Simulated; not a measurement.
Isoelectronic series with 56 electrons, all held in the configuration [Xe] 4f2, which need not be the ground one along the series. Method: scalar-relativistic Kohn-Sham, r2SCAN, spin-unpolarised, spherical densities, finite nucleus; meta-GGA in the generalised Kohn-Sham scheme; Fermi nuclear charge, rms radius of each element as measured or else 0.836 A^(1/3) + 0.57 fm; computed with a radial shooting solver on a logarithmic mesh with Libxc functionals. Total energies (hartree) and mean radii <r> (bohr) (* marks an orbital that is empty in some or all of the ions):

ion    E (hartree)     5d*      4f      5p      5s
Pr3+    -9236.5569   2.253   1.011   1.677   1.476
Pm5+   -10015.8850   1.841  0.8239   1.491   1.340
Eu7+   -10831.8023   1.593  0.7183   1.347   1.228
Tb9+   -11684.8226   1.418  0.6450   1.233   1.135
Ho11+  -12575.3370   1.284  0.5892   1.139   1.055
Tm13+  -13504.0118   1.177  0.5444   1.060  0.9865
Lu15+  -14471.3525   1.089  0.5072  0.9914  0.9266
Ta17+  -15478.1836   1.014  0.4756  0.9322  0.8737
Re19+  -16525.1153  0.9501  0.4483  0.8801  0.8266
Ir21+  -17612.9324  0.8943  0.4244  0.8337  0.7842
Au23+  -18742.4802  0.8452  0.4031  0.7922  0.7458
Tl25+  -19914.6527  0.8015  0.3841  0.7547  0.7109
Bi27+  -21130.4135  0.7624  0.3669  0.7207  0.6789
At29+  -22390.8780  0.7271  0.3514  0.6896  0.6495
Fr31+  -23696.7644  0.6951  0.3371  0.6611  0.6223
Ac33+  -25050.1189  0.6658  0.3241  0.6349  0.5971

4f drops below 5p between Pm5+ and Eu7+. 4f drops below 5s between Tb9+ and Ho11+.

Run times: 16 timed runs behind this took 0.15 to 5.7 s of wall time each (median 0.17 s), on one thread of Arm Neoverse N1. The hosts were shared with other jobs, which can slow a run.
